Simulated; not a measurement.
Reactions of AlFH$_{4}$OSSi (`[F][Al]([SH])[O][SiH3]`).

Gas-phase electronic energies from the program, PBE0-D4/def2-TZVP geometries. CCSD(T)/CBS adds triple-zeta CCSD(T) − MP2 to the extrapolated MP2 energy (def2 sets, frozen cores). This one scheme is used for every species. DFT in def2-TZVPP. Elements past krypton have def2 core potentials. For Br, Ga, Ge, In outer-core shells are correlated without core-valence functions, which leaves a few kJ/mol of doubt a bond. Scalar relativity is left out up to krypton. Each species was taken in one conformer, which may not be the lowest.

```json
{"reaction": "`[F][Al]([SH])[O][SiH3]` + H₂S → `[F][Al]([SH])[SH]` + `O[SiH3]`", "CCSD(T)/CBS(def2) (eV)": "?"}
{"reaction": "`[F][Al]([SH])[O][SiH3]` + HBr → `[F][Al]([SH])[Br]` + `O[SiH3]`", "CCSD(T)/CBS(def2) (eV)": "-0.01"}
{"reaction": "`[F][Al]([SH])[O][SiH3]` + `C=C(F)Cl` → `[F][Al]([F])[SH]` + `C=C(Cl)O[SiH3]`", "CCSD(T)/CBS(def2) (eV)": "-0.42"}
{"reaction": "`[F][Al]([SH])[O][SiH3]` + `[SiH3][GaH][SH]` → `[SiH3][S][GaH][SiH3]` + `[OH][Al]([F])[SH]`", "CCSD(T)/CBS(def2) (eV)": "0.50"}
{"reaction": "`[F][Al]([SH])[O][SiH3]` + `CC(C)N` → `[NH2][Al]([F])[SH]` + `CC(C)O[SiH3]`", "CCSD(T)/CBS(def2) (eV)": "?"}
{"reaction": "`[F][Al]([SH])[O][SiH3]` + `[OH][InH][Br]` → `[OH][Al]([F])[SH]` + `[SiH3][O][InH][Br]`", "CCSD(T)/CBS(def2) (eV)": "0.01"}
{"reaction": "`[F][Al]([SH])[O][SiH3]` + `BCOCO` → `BC[O][Al]([F])[SH]` + `OCO[SiH3]`", "CCSD(T)/CBS(def2) (eV)": "0.56"}
{"reaction": "`[F][Al]([SH])[O][SiH3]` → `[OH][Al]([F])[SH]` + `[SiH2]`", "CCSD(T)/CBS(def2) (eV)": "3.58"}
{"reaction": "`[F][Al]([SH])[O][SiH3]` + `S[Si](Cl)(Cl)Cl` → `[SiH3][O][Al]([SH])[SH]` + `F[Si](Cl)(Cl)Cl`", "CCSD(T)/CBS(def2) (eV)": "-0.12"}
{"reaction": "`[F][Al]([SH])[O][SiH3]` + `[OH][GeH]([F])[F]` → `[F][GeH]([F])[O][SiH3]` + `[OH][Al]([F])[SH]`", "CCSD(T)/CBS(def2) (eV)": "?"}
```

Task: Fill in the missing values. (An estimate is asked.)

Result: Computed: `[F][Al]([SH])[O][SiH3]` + H₂S → `[F][Al]([SH])[SH]` + `O[SiH3]`: +0.50 eV; `[F][Al]([SH])[O][SiH3]` + `CC(C)N` → `[NH2][Al]([F])[SH]` + `CC(C)O[SiH3]`: +0.75 eV; `[F][Al]([SH])[O][SiH3]` + `[OH][GeH]([F])[F]` → `[F][GeH]([F])[O][SiH3]` + `[OH][Al]([F])[SH]`: +0.12 eV.

Largest T1 diagnostic: 0.014, for `[SiH2]`.

Wall times of runs on species here (2 to 15 atoms): PBE0-D4/def2-TZVPP single point (26 runs), 0.25 to 30 s each on 2 to 4 threads; PBE0-D4/def2-TZVP relaxation (26 runs), 0.6 s to 6.1 min each on 2 to 4 threads; CCSD(T)/def2-TZVPP single point (25 runs), 0.3 s to 17 min each on 2 to 4 threads, plus one NVIDIA H100 GPU for 2 of the runs; PBE0-D4/def2-TZVP vibrational analysis (21 runs), 0.9 s to 4.1 min each on 2 to 4 threads. They ran on various AMD EPYC, Arm Neoverse and Intel Xeon processors (where recorded). Some hosts and some GPUs were shared, so the times are rough. The program was a development build.
